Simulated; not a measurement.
Task: All-electron atom: Lr LXX in [Ar] 3d10 4s2 4p4 (the NIST ground configuration). Calculated with a radial shooting solver on a logarithmic mesh with Libxc functionals: scalar-relativistic Kohn-Sham, r2SCAN, spin-polarised, spherical densities, finite nucleus; open shells are filled with parallel spins first (spin-orbit coupling, left out, can overturn this in heavy ions); meta-GGA in the generalised Kohn-Sham scheme; Fermi nuclear charge, rms radius 5.95 fm (estimated from 0.836 A^(1/3) + 0.57 fm). Some entries of the table are withheld. Estimate them.

orbital,occ.,eigenvalue (hartree),r(max) (bohr),<r^2> (bohr^2)
1s up,1,-5823.164,0.006490,0.0001868
1s down,1,-5822.957,0.006490,0.0001868
2s up,1,-1273.618,0.04011,0.002738
2s down,1,-1273.562,0.04011,0.002738
2p up,3,-1043.147,0.03561,0.002628
2p down,3,-1043.024,0.03562,0.002628
3s up,1,-448.2933,0.1138,0.01713
3s down,1,-448.1796,0.1138,0.01713
3p up,3,-384.8091,0.1191,0.01911
3p down,3,-384.6792,0.1191,0.01910
3d up,5,-340.9938,0.09769,0.01589
3d down,5,-340.8558,0.09770,0.01589
4s up,1,(1),0.2408,0.06663
4s down,1,(2),0.2406,0.06661
4p up,3,-194.1939,0.2572,0.07558
4p down,1,-193.4968,0.2571,0.07562
4d up,0,-176.5796,0.2520,0.07458
4d down,0,-175.9395,0.2517,0.07455
5s up,0,-127.1344,0.4222,0.1861
5s down,0,-126.7371,0.4237,0.1872

Result: 
(1) 4s up eigenvalue (hartree): -217.7567
(2) 4s down eigenvalue (hartree): -217.0606

Timing: the run behind this took 0.16 s (wall time) on one thread (processor not recorded).
